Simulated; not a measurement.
## Molecular dynamics of CH6OS2Si

The input (input.yaml):

```yaml
crystal:
  periodic: [false, false, false]
  atoms:
    - { symbol: C, position_ang: [-1.132441, 0.168893, 1.688284] }
    - { symbol: S, position_ang: [0.253523, -0.850007, 1.048415] }
    - { symbol: Si, position_ang: [0.516003, 0.128502, -0.891479] }
    - { symbol: O, position_ang: [-0.406405, -0.180846, -2.256672] }
    - { symbol: S, position_ang: [2.527081, -0.283816, -1.4785] }
    - { symbol: H, position_ang: [-2.101567, -0.225695, 1.416573] }
    - { symbol: H, position_ang: [-1.150984, 0.184328, 2.815634] }
    - { symbol: H, position_ang: [-1.101012, 1.223651, 1.361572] }
    - { symbol: H, position_ang: [0.253623, 1.600129, -0.653676] }
    - { symbol: H, position_ang: [-0.28298, -1.059772, -2.716697] }
    - { symbol: H, position_ang: [3.258852, -0.363631, -0.319647] }
basis:
  gaussian: { orbitals: "6-31G*" }
hamiltonian:
  xc: pbe
  dispersion: d4
md:
  timestep: 0.25
  n_steps: 166
  ensemble: nvt_langevin
  temperature: 400.0
  initial_velocities: maxwell_boltzmann
  seed: 393600
  friction: 0.005
  masses: [{ species: H, mass: 10.0 }]
scf:
  lower_state_search: "off"
```

Run as:

```bash
$ dft run input.yaml --threads 2 --pin off --max-ram 3072MiB --backend cpu --events-out ev --progress --plain --runs-dir out
```

It goes on from the last frame of an earlier run, with new velocities.

Output, in part (one step line in 6, the closing report, with atoms numbered from 0):

```
md step     0: t =     0.00 fs  T =   363.6 K  F+E_penalty+E_count = -32714.22247316 eV  E_kin = 0.517040 eV  (19 SCF iters)
md step     6: t =     1.50 fs  T =   341.2 K  F+E_penalty+E_count = -32714.18897196 eV  E_kin = 0.485068 eV  (22 SCF iters)
md step    12: t =     3.00 fs  T =   289.6 K  F+E_penalty+E_count = -32714.11478848 eV  E_kin = 0.411804 eV  (21 SCF iters)
md step    18: t =     4.50 fs  T =   238.2 K  F+E_penalty+E_count = -32714.03241492 eV  E_kin = 0.338637 eV  (13 SCF iters)
md step    24: t =     6.00 fs  T =   207.7 K  F+E_penalty+E_count = -32713.98048686 eV  E_kin = 0.295307 eV  (14 SCF iters)
md step    30: t =     7.50 fs  T =   208.3 K  F+E_penalty+E_count = -32713.97712943 eV  E_kin = 0.296107 eV  (14 SCF iters)
md step    36: t =     9.00 fs  T =   208.9 K  F+E_penalty+E_count = -32714.00473639 eV  E_kin = 0.297063 eV  (14 SCF iters)
md step    42: t =    10.50 fs  T =   231.9 K  F+E_penalty+E_count = -32714.03199060 eV  E_kin = 0.329684 eV  (14 SCF iters)
md step    48: t =    12.00 fs  T =   259.7 K  F+E_penalty+E_count = -32714.03273958 eV  E_kin = 0.369246 eV  (14 SCF iters)
md step    54: t =    13.50 fs  T =   242.2 K  F+E_penalty+E_count = -32714.01088540 eV  E_kin = 0.344408 eV  (14 SCF iters)
md step    60: t =    15.00 fs  T =   239.2 K  F+E_penalty+E_count = -32713.99434398 eV  E_kin = 0.340124 eV  (14 SCF iters)
md step    66: t =    16.50 fs  T =   240.7 K  F+E_penalty+E_count = -32713.99678625 eV  E_kin = 0.342210 eV  (14 SCF iters)
md step    72: t =    18.00 fs  T =   264.4 K  F+E_penalty+E_count = -32714.00790967 eV  E_kin = 0.375994 eV  (14 SCF iters)
md step    78: t =    19.50 fs  T =   237.9 K  F+E_penalty+E_count = -32714.01650449 eV  E_kin = 0.338312 eV  (14 SCF iters)
md step    84: t =    21.00 fs  T =   247.8 K  F+E_penalty+E_count = -32714.01966300 eV  E_kin = 0.352284 eV  (14 SCF iters)
md step    90: t =    22.50 fs  T =   265.1 K  F+E_penalty+E_count = -32714.01324408 eV  E_kin = 0.376903 eV  (14 SCF iters)
md step    96: t =    24.00 fs  T =   271.3 K  F+E_penalty+E_count = -32713.99733019 eV  E_kin = 0.385747 eV  (14 SCF iters)
md step   102: t =    25.50 fs  T =   245.2 K  F+E_penalty+E_count = -32713.98097801 eV  E_kin = 0.348703 eV  (14 SCF iters)
md step   108: t =    27.00 fs  T =   262.6 K  F+E_penalty+E_count = -32713.97449176 eV  E_kin = 0.373449 eV  (14 SCF iters)
md step   114: t =    28.50 fs  T =   271.8 K  F+E_penalty+E_count = -32713.98866709 eV  E_kin = 0.386489 eV  (14 SCF iters)
md step   120: t =    30.00 fs  T =   302.0 K  F+E_penalty+E_count = -32714.03060013 eV  E_kin = 0.429377 eV  (14 SCF iters)
md step   126: t =    31.50 fs  T =   361.0 K  F+E_penalty+E_count = -32714.09637729 eV  E_kin = 0.513263 eV  (14 SCF iters)
md step   132: t =    33.00 fs  T =   413.4 K  F+E_penalty+E_count = -32714.16402326 eV  E_kin = 0.587784 eV  (21 SCF iters)
md step   138: t =    34.50 fs  T =   450.3 K  F+E_penalty+E_count = -32714.21162093 eV  E_kin = 0.640296 eV  (21 SCF iters)
md step   144: t =    36.00 fs  T =   407.5 K  F+E_penalty+E_count = -32714.20756840 eV  E_kin = 0.579413 eV  (21 SCF iters)
md step   150: t =    37.50 fs  T =   317.1 K  F+E_penalty+E_count = -32714.14940452 eV  E_kin = 0.450842 eV  (13 SCF iters)
md step   156: t =    39.00 fs  T =   245.6 K  F+E_penalty+E_count = -32714.07309792 eV  E_kin = 0.349235 eV  (14 SCF iters)
md step   162: t =    40.50 fs  T =   233.6 K  F+E_penalty+E_count = -32714.02532345 eV  E_kin = 0.332216 eV  (14 SCF iters)
md step   166: t =    41.50 fs  T =   248.3 K  F+E_penalty+E_count = -32714.02024580 eV  E_kin = 0.353021 eV  (14 SCF iters)
Total energy: -32714.02028116 eV, -1202.2180709734 hartree
Atom 0 at    -1.245784     0.092310     1.721337 Å, force     0.753923     0.446974    -4.161805 eV/Å
Atom 1 at     0.268020    -0.793235     1.091116 Å, force     0.353259    -0.137397    -0.200731 eV/Å
Atom 2 at     0.572066     0.169701    -0.838066 Å, force     0.111678     0.456109     0.506138 eV/Å
Atom 3 at    -0.368353    -0.190616    -2.168309 Å, force    -0.083287    -1.274298    -0.423391 eV/Å
Atom 4 at     2.581396    -0.173481    -1.634138 Å, force    -0.682340     0.133665    -0.344057 eV/Å
Atom 5 at    -2.074156    -0.411013     1.241370 Å, force    -0.781903    -0.412681     0.642627 eV/Å
Atom 6 at    -1.164477     0.184471     2.734199 Å, force    -0.176198    -0.300428     3.230717 eV/Å
Atom 7 at    -1.271109     1.115202     1.315664 Å, force     0.189726     0.213974    -0.075721 eV/Å
Atom 8 at     0.157613     1.587131    -0.500350 Å, force     0.206215    -0.185277    -0.321606 eV/Å
Atom 9 at    -0.198940    -1.116546    -2.529366 Å, force    -0.206353     1.149209     0.414359 eV/Å
Atom 10 at     3.249687    -0.428223    -0.511571 Å, force     0.315279    -0.089849     0.733470 eV/Å
Dipole moment:    -0.226399    -0.068461     0.226417 e Å
```

The run went to its last step. The mean temperature of the second half is 24 % below the set value. A run of 0.042 ps of so small a system gives no equilibrium averages.

The same pairs are bonded in the first frame and the last. Pairs count as bonded within 1.25 times the sum of covalent radii (0.12 Å more for H–H).

Last frame:

```xyz
11
Properties=species:S:1:pos:R:3
C -1.246 0.092 1.721
S 0.268 -0.793 1.091
Si 0.572 0.170 -0.838
O -0.368 -0.191 -2.168
S 2.581 -0.173 -1.634
H -2.074 -0.411 1.241
H -1.165 0.184 2.734
H -1.271 1.115 1.316
H 0.158 1.587 -0.500
H -0.199 -1.117 -2.529
H 3.250 -0.428 -0.512
```

The run took 5.9 min on 2 threads of Arm Neoverse N1, on a shared host, peak memory 0.14 GiB.
